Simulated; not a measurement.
Species: C6H11S, charge 0, multiplicity 2. It need not be the lowest isomer of its formula. 
Structure (B3LYP-D3(BJ)/def2-TZVP minimum search):
SMILES: C1[CH]CCCC1S
```xyz
18

C     -2.1985    -0.7016     0.2955
C     -1.8639     0.7377     0.1239
C     -0.4580     1.1783     0.3394
C      0.5391     0.2485    -0.3722
C      0.2621    -1.2165    -0.0382
C     -1.1719    -1.6073    -0.4036
S      2.2797     0.7304    -0.0681
H     -2.1988    -0.9570     1.3696
H     -3.2067    -0.9150    -0.0649
H     -2.6496     1.4748     0.0261
H     -0.3054     2.2084     0.0166
H     -0.2157     1.1559     1.4158
H      0.4346     0.3884    -1.4518
H      0.9786    -1.8534    -0.5585
H      0.4234    -1.3699     1.0350
H     -1.3008    -1.5247    -1.4870
H     -1.3523    -2.6522    -0.1406
H      2.2647     0.5226     1.2602
```
Charge 0, spin multiplicity 2.

Computed values are from the program. Cores are frozen in the correlated levels unless marked. UHF or UKS for open shells. No spin-orbit coupling. Non-relativistic. Basis-set limits of correlation are two-point, X^-3; Hartree-Fock from the larger set. The bracket is a focal-point correction in the basis named.

### Question
What is the dipole moment at CCSD(T)/aug-cc-pV(D+d)Z?

### Answer
1.84 D.

### Question
What is the total energy at RI-MP2/CBS(cc-pV(T+d)Z,cc-pV(Q+d)Z)+[CCSD(T)-MP2]/cc-pV(T+d)Z?

### Answer
-632.6601 Eh.

### Question
What is the T1 diagnostic at CCSD/cc-pV(T+d)Z?

### Answer
0.011.

### Question
What is the atomisation energy De at RI-MP2/CBS(cc-pV(T+d)Z,cc-pV(Q+d)Z)+[CCSD(T)-MP2]/cc-pV(T+d)Z?

### Answer
7183.9 kJ/mol.
